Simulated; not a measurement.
The gradient vanishes at this geometry of [YF2]+.

```xyz
3

Y      0.0000     0.0000     0.0000
F      0.0000     0.0000     1.9583
F      0.0000     0.0000    -1.9583
```
Charge +1, spin multiplicity 1.

Problem. Minimum or saddle, according to PBE0-D3(BJ)/def2-TZVP with def2 ECPs, restricted?

Solution. Saddle of order 2, 154i, 154i cm⁻¹. Modes (cm⁻¹): 154i, 154i, 636, 652. The lowest imaginary mode moves mainly F2, F3. Stepping along it and relaxing lowers the energy by 14.0 kcal/mol: the bonds are kept, in a shape that is bent, 112° (that point against this one: F–Y 1.91 against 1.96 Å; sorted bond angles differing by up to 68°), and the point group is then C2v (minimum). The finite-difference Hessian keeps the D3 coordination weights fixed.
